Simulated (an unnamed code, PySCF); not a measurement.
Pulling on the C4–H5 bond in CH8BN (SMILES BC.N) (multiplicity 1 held, fragments rigid). Energies count from the point at 1.094 Å.
Geometry at that point (charge 0, multiplicity 1):
```xyz
11

B      0.4715     0.4719     0.2688
H      0.8870     0.3908     1.4056
H      1.2045     1.1262    -0.4425
C     -1.0888     0.8443     0.1489
H     -1.2632     1.8573     0.5220
H     -1.7416     0.1868     0.7378
H     -1.4630     0.8318    -0.8832
N      0.6445    -1.0810    -0.3194
H      0.0836    -1.7359     0.2194
H      1.6140    -1.3792    -0.2715
H      0.3428    -1.1357    -1.2889
```

Restricted levels (R-, RO-) in cc, def2 and unpolarised 6-31G sets keep to the state of the molecule at rest. U- levels take the lowest unrestricted solution at each point, which mixes spins at long bonds. Left out are points that failed, MP2 points in a non-variational dive below the minimum, coupled-cluster points behind a sign of a changed root (a jump of the amplitudes, or a one-step jump against full CI or MRCI), small-basis points behind a change of solution, and semi-empirical points at long bonds. Curves can end on different states.

Frozen-core correlation. Rows in 6-31G* carry no dispersion term and start afresh at each structure (6-31G* with six Cartesian d functions).

Run with the unnamed code with Gaussian orbitals; PySCF for 6-31G* rows. Values without a source in brackets are computed.

Energies in kcal/mol.

```csv
R (Å),R-HF/cc-pVTZ,R-PBE/cc-pVTZ,U-B3LYP/6-31G*,R-wB97X-V/cc-pVTZ,R-CCSD/cc-pVTZ
0.875,27.6,29.3,29.9,28.8,28.3
0.984,5.1,6.1,6.1,5.8,5.5
1.094,0.0,0.0,0.0,0.0,0.0
1.203,4.4,3.1,3.4,3.6,3.8
1.312,13.7,10.9,11.7,12.3,12.3
1.476,31.8,26.6,28.0,29.3,28.9
1.640,51.1,43.1,45.2,47.5,46.2
1.914,81.0,68.4,71.7,76.0,72.0
2.187,106.4,88.9,92.2,100.2,92.0
2.515,130.9,107.3,104.3,123.5,108.5
2.953,left out,123.8,110.6,146.7,left out
3.499,left out,135.6,113.0,166.7,left out
```

Doubts at one or more of the structures used: a restricted determinant that unrestricted orbitals would lower (R-HF/cc-pVTZ, R-PBE/cc-pVTZ, R-wB97X-V/cc-pVTZ, R-CCSD/cc-pVTZ); a spin-contaminated determinant (U-B3LYP/6-31G*).
